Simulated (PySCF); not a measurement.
## Calibrating a computed vertical ionisation energy

Energies: ωB97X-D3(BJ)/ma-def2-SVP (PySCF, density fitting, integration grid level 2) on PBE0-D3(BJ)/def2-SVP structures.

| molecule | computed / eV | measured / eV |
| --- | --- | --- |
| pentafluorophenol, `Oc1c(F)c(F)c(F)c(F)c1F` (C6HF5O) | 9.65 | 9.37 |
| `N#Cc1ccc(Br)cc1` (C7H4BrN) | 9.66 | 9.54 |
| dichlorophenylborane, `ClB(Cl)c1ccccc1` (C6H5BCl2) | 9.71 | 9.52 |
| 4-chlorobenzotrifluoride, `FC(F)(F)c1ccc(Cl)cc1` (C7H4ClF3) | 9.82 | 9.68 |
| benzotrifluoride, `FC(F)(F)c1ccccc1` (C7H5F3) | 9.96 | ? |
| 4-fluorobenzotrifluoride, `Fc1ccc(C(F)(F)F)cc1` (C7H4F4) | 9.97 | 9.98 |
| p-fluoranil, `O=C1C(F)=C(F)C(=O)C(F)=C1F` (C6F4O2) | 11.11 | 10.96 |
| 1,1,1,3,3,3-hexafluoro-2-propanol, `OC(C(F)(F)F)C(F)(F)F` (C3H2F6O) | 12.48 | 12.23 |

**Question.** Fit a straight line to the complete rows and predict the measured value of benzotrifluoride, `FC(F)(F)c1ccccc1` (C7H5F3).

**Answer.** measured = 0.115 + 0.9734·computed (7 points, rms 0.08 eV, correlation 0.996). At 9.96 this gives 9.81 eV; the measured value is 9.86 eV, so the fit is off by 0.05.

Measured values: NIST Chemistry WebBook, evaluated or the median of agreeing entries.

(benzotrifluoride) Hardware: 1 thread of Arm Neoverse V2, shared with other jobs. Command: `OMP_NUM_THREADS=1 python redox_run.py task.json out`. Structures, frequencies and single points: 42 min.
